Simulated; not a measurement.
Consider the formal hydrolysis of a C–B bond: `CB/C(F)=C\O` + H₂O → `O/C=C(\O)F` + `BC`.

Gas-phase electronic energies from the program, PBE0-D4/def2-TZVP geometries. CBS: MP2 limit from def2 TZ/QZ plus the TZ coupled-cluster correction, frozen cores. This one scheme is used for every species. Double bonds are as drawn, so ΔE can hold a change between cis and trans. Functionals use def2-TZVPP. B3LYP here is the variant with VWN-RPA as its local correlation; programs differ in this. One conformer a species, not always the lowest.

```tsv
level	ΔE (kcal/mol)	difference from CCSD(T)/CBS
PBE0-D4	21.3	-1.5
ωB97X-V	19.6	-3.2
ωB97M-V	20.8	-2.0
B2PLYP	21.4	-1.4
PBE0	20.7	-2.1
B3LYP	20.8	-2.0
HF/def2-TZVPP	16.7	-6.1
CCSD/def2-TZVPP	20.5	-2.3
CCSD(T)/def2-TZVPP	21.3	-1.5
MP2/CBS(def2)	23.8	1.0
CCSD(T)/CBS	22.8	0
```

Largest T1 diagnostic among the species: 0.013.

The D4 term adds +1.1 kcal/mol with B3LYP and +0.7 kcal/mol with PBE0; it sums over pairs of atoms, weighted by their polarisabilities, and B3LYP, whose exchange is more repulsive, gets the larger term. In def2-TZVPP, CCSD(T) changes the Hartree–Fock value by +4.6 kcal/mol (the triples alone add +0.8 kcal/mol) and MP2 changes it by +5.6 kcal/mol.

CCSD(T)/CBS has its own doubt, a few kJ/mol and more with outer-core shells, so smaller differences from it don't rank the levels.

Wall-clock times of runs on species here (3 to 12 atoms): PBE0-D4/def2-TZVPP single point (4 runs), 0.2 to 2.3 s each; wB97X-V/def2-TZVPP single point (4 runs), 0.5 to 6.5 s each; PBE0-D4/def2-TZVP relaxation (4 runs), 0.8 to 52 s each; CCSD(T)/def2-TZVPP single point (4 runs), 0.3 s to 3.2 min each. They ran on 2 to 4 threads of Arm Neoverse V2 (where recorded). Some hosts were shared with other jobs. The program was a development build.
